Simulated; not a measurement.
Isolated molecules relaxed with PBE0-D4/def2-TZVP; ΔE leaves out vibrations. CCSD(T)/CBS adds triple-zeta CCSD(T) − MP2 to the extrapolated MP2 energy (def2 sets, frozen cores). Functionals use def2-TZVPP. One conformer a species, not always the lowest. Close contacts that the SMILES don't draw, and that count in the energies: Cl···Al 2.53 Å in `[AlH2][CH2]C(Cl)Cl`.

`[AlH2][S]BS` + `CCC(Cl)Cl` → `[AlH2][CH2]C(Cl)Cl` + `CSBS`  (formal exchange of groups at the Al–S bond)

```csv
level,ΔE (kJ/mol)
ωB97M-V,94.4
PBE,86.6
SCS-MP2/def2-TZVPP,104.1
SCS-MP2/def2-QZVPP,104.5
```

Q: What does CCSD(T)/CBS give? (Best estimate.)

A: Computed: +103.3 kJ/mol. The listed levels differ from it by -8.9, -16.7, 0.8, 1.2 kJ/mol.

Largest T1 diagnostic among the species: 0.014.

In def2-TZVPP, CCSD(T) changes the Hartree–Fock value by −13.2 kJ/mol (the triples alone add −3.1 kJ/mol) and MP2 changes it by −11.5 kJ/mol. From PBE to PBE0 (25 % exact exchange), in def2-TZVPP and without D4, ΔE moves by +8.0 kJ/mol.

CCSD(T)/CBS has its own doubt, a few kJ/mol and more with outer-core shells, so smaller differences from it don't rank the levels.

Wall times of runs on species here (8 to 11 atoms): PBE0-D4/def2-TZVPP single point (4 runs), 3.3 to 5.5 s each; PBE0-D4/def2-TZVP vibrational analysis (3 runs), 2.4 to 3.9 min each. They ran on 2 to 4 threads of Arm Neoverse V1 or Intel Xeon Platinum 8259CL. The hosts were shared with other jobs. The program was a development build.
